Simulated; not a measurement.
CH8AlNSSi. Total charge 0; spin multiplicity 1. The bonds changed during the relaxation, so this is another structure than the one it started from. All single points use the PBE0-D4/def2-TZVP geometry. It is one conformer, not always the lowest.

```xyz
13

C    -1.832    0.280    0.668
N    -0.538    0.508    1.274
Si    0.932    0.598    0.426
Al    1.348    0.077   -1.884
S     1.798   -1.576   -0.144
H    -2.187   -0.748    0.806
H    -1.765    0.465   -0.407
H    -2.586    0.959    1.075
H    -0.525    0.392    2.276
H     1.967    0.969    1.429
H     0.103   -0.424   -2.732
H     2.718    0.595   -2.488
H     0.567   -2.094   -0.298
```

What is the dipole moment at B3LYP/def2-TZVPP? (Best estimate.)

The program gave: 3.28 D, with components (-2.32, 0.04, 2.32) D in this frame, pointing from negative to positive charge.

And with PBE, r2SCAN, ωB97M-V? (Estimate.)

Computed: PBE 3.34 D, r2SCAN 3.41 D, ωB97M-V 3.25 D.

Give the Mulliken charges with B3LYP, r2SCAN, ωB97M-V in def2-TZVPP. (An estimate is asked.)

Computed: 
```
atom  B3LYP  r2SCAN  ωB97M-V
  C1  -0.17   -0.05    -0.23
  N2  -0.29   -0.33    -0.27
 Si3   0.20    0.18     0.13
 Al4   0.34    0.40     0.27
  S5  -0.26   -0.24    -0.24
  H6   0.10    0.06     0.12
  H7   0.10    0.06     0.11
  H8   0.10    0.06     0.12
  H9   0.13    0.14     0.11
 H10  -0.06   -0.07    -0.01
 H11  -0.16   -0.17    -0.13
 H12  -0.15   -0.18    -0.12
 H13   0.13    0.13     0.14
```

B3LYP here is the variant with VWN-RPA as its local correlation; programs differ in this.

Wall times of runs on this molecule (13 atoms): PBE0-D4/def2-TZVPP single point, 5.5 s; wB97M-V/def2-TZVPP single point, 18 s; PBE0-D4/def2-TZVP relaxation, 63 s. They ran on 4 threads of Arm Neoverse V1. The hosts were shared, and the program was a development build.
